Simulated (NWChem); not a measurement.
|  | SMILES | formula | geometry optimised at |
|---|---|---|---|
| A | [F][Bi]([F])[F] | BiF3 | PBE-D3(BJ)/def2-SVP |
| B | [ZrH2]([SH])[SH] | ZrH4S2 | PBE-D3(BJ)/def2-SVP |
| C | [F][MoH3]([F])[F] | MoH3F3 | PBE0/def2-SVP |
| D | [F][Pb][Cl] | PbClF, singlet | PBE0/def2-SVP |

### Question
Rank by dipole moment, lowest first, as NWChem gives it at r2SCAN/def2-SVP; def2 core potentials past Kr. Flexible species stand in one conformer each, which need not be the lowest.

### Answer
C (0.61 D), B (1.24 D), D (4.48 D), A (4.99 D)
